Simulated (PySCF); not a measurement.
Vertical excitation energies

C₃H₁₀PSi (charge +1).
InChI=1S/C3H9PSi/c1-4-2-3(4)5/h3H,2H2,1,5H3/p+1/t3-,4+/m0/s1

Method: PySCF, TDDFT B3LYP/def2-SVPD, vertical, gas phase, core orbitals frozen in the response. Isolated species at its GFN2-xTB geometry, gas phase.

```json
{"state": "S1", "E (eV)": "6.96", "λ (nm)": "178.0", "f": "0.053", "main configurations (H = HOMO, L = LUMO)": "H→L (62%), H-1→L (31%)"}
{"state": "S2", "E (eV)": "7.28", "λ (nm)": "170.3", "f": "0.094", "main configurations (H = HOMO, L = LUMO)": "H-1→L (65%), H→L (25%)"}
{"state": "S3", "E (eV)": "7.50", "λ (nm)": "165.3", "f": "0.012", "main configurations (H = HOMO, L = LUMO)": "H-2→L (91%)"}
{"state": "S4", "E (eV)": "7.74", "λ (nm)": "160.2", "f": "0.014", "main configurations (H = HOMO, L = LUMO)": "H→L+2 (48%), H→L+1 (46%)"}
{"state": "S5", "E (eV)": "7.83", "λ (nm)": "158.3", "f": "0.054", "main configurations (H = HOMO, L = LUMO)": "H→L+2 (43%), H→L+1 (42%)"}
{"state": "S6", "E (eV)": "8.11", "λ (nm)": "152.9", "f": "0.0069", "main configurations (H = HOMO, L = LUMO)": "H→L+3 (70%), H-3→L (15%)"}
{"state": "S7", "E (eV)": "8.17", "λ (nm)": "151.7", "f": "0.018", "main configurations (H = HOMO, L = LUMO)": "H-3→L (33%), H-1→L+1 (28%), H-1→L+2 (10%)"}
{"state": "S8", "E (eV)": "8.23", "λ (nm)": "150.7", "f": "0.034", "main configurations (H = HOMO, L = LUMO)": "H-1→L+1 (37%), H-3→L (26%), H-1→L+2 (19%)"}
```

Triplets (Tamm–Dancoff): T1 5.83 eV, H→L (90%); T2 6.66 eV, H-1→L (76%), H-4→L (8%); T3 7.09 eV, H→L+1 (52%), H-2→L (18%), H-3→L (11%).

The lowest singlet comes at 178 nm (672 kJ/mol) in the vacuum ultraviolet; it is of moderate strength; its leading configuration is HOMO→LUMO (62%). The most intense listed level is S2 at 7.28 eV (170 nm, f = 0.094), 0.32 eV above S1. Löwdin shares by element: HOMO carbon 38% or more, phosphorus 24%, silicon 15% (atoms not listed hold the other 23%); LUMO phosphorus 38%, carbon 29% or more, hydrogen 11% or more (atoms not listed hold the other 22%). Weighted by f, the mean energy of these states is 7.55 eV. The listed states span 1.26 eV, and the widest gap between neighbours is 0.32 eV (S1 to S2). Of the 8 states listed, 7 reach f = 0.01 and none stays under 0.0005. Only the lowest 8 singlets were computed, as vertical energies without vibronic structure.

Rough CPU time on one thread of a shared machine: about 50 s.

The TDDFT B3LYP/def2-SVPD run behind this (15 atoms in its input) took 54 s on one thread (processor not recorded).
